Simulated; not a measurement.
Values are calculated unless marked as measured or tabulated.
Dispersion coefficients C6 (hartree bohr^6) between ground-configuration atoms and ions, from the Casimir-Polder integral (3/pi) of alpha_A(iw) alpha_B(iw). Code: a radial shooting solver on a logarithmic mesh with Libxc functionals. Model: scalar-relativistic Kohn-Sham, LDA (Slater exchange, Perdew-Wang correlation), spin-polarised, spherical densities, finite nucleus; open shells are filled with parallel spins first (spin-orbit coupling, left out, can overturn this in heavy ions); Fermi nuclear charge, rms radius of each element as measured or else 0.836 A^(1/3) + 0.57 fm. Response by self-consistent Sternheimer equations with the Hartree and adiabatic LDA kernel, the relativistic mass of each level held fixed and spin-orbit coupling left out. For heavy and open-shell atoms this level of theory can miss by tens of per cent.

| C6 | Cd3+ | Tl3+ | P+ | Ne | B+ | Ta | Si2+ | W+ | Cf+ |
|---|---|---|---|---|---|---|---|---|---|
| Cd3+ | 17.27 |  |  |  |  |  |  |  |  |
| Tl3+ | 23.37 | 31.65 |  |  |  |  |  |  |  |
| P+ | 30.29 | 41.60 | 73.68 |  |  |  |  |  |  |
| Ne | 11.17 | 15.17 | 21.49 | 7.409 |  |  |  |  |  |
| B+ | 17.37 | 23.93 | 45.70 | 12.58 | 29.14 |  |  |  |  |
| Ta | 94.36 | 130.1 | 254.1 | 68.55 | 165.5 | 967.6 |  |  |  |
| Si2+ | 20.85 | 28.67 | 52.52 | 14.91 | 33.03 | 185.6 | 37.71 |  |  |
| W+ | 59.13 | 81.14 | 143.6 | 41.73 | 90.41 | 513.9 | 103.2 | 285.1 |  |
| Cf+ | 70.29 | 96.49 | 173.9 | 49.73 | 111.3 | 646.3 | 126.0 | 350.8 | 438.5 |

Static polarisabilities (bohr^3): Cd3+ ([Kr] 4d9) 3.840, Tl3+ ([Xe] 4f14 5d10) 5.379, P+ ([Ne] 3s2 3p2) 14.35, Ne ([Ne]) 3.057, B+ ([He] 2s2) 10.77, Ta ([Xe] 4f14 5d3 6s2) 77.30, Si2+ ([Ne] 3s2) 11.21, W+ ([Xe] 4f14 5d4 6s1) 33.44, Cf+ ([Rn] 5f10 7s1) 49.11. The combination rule 2 Ca Cb / ((alpha_b/alpha_a) Ca + (alpha_a/alpha_b) Cb) gives 142.9 for P+-W+, against 143.6 from the integral.

Time and hardware: 9 timed runs behind this needed 0.18 to 2.5 s of wall time each (median 1.1 s), on one thread (processor not recorded).
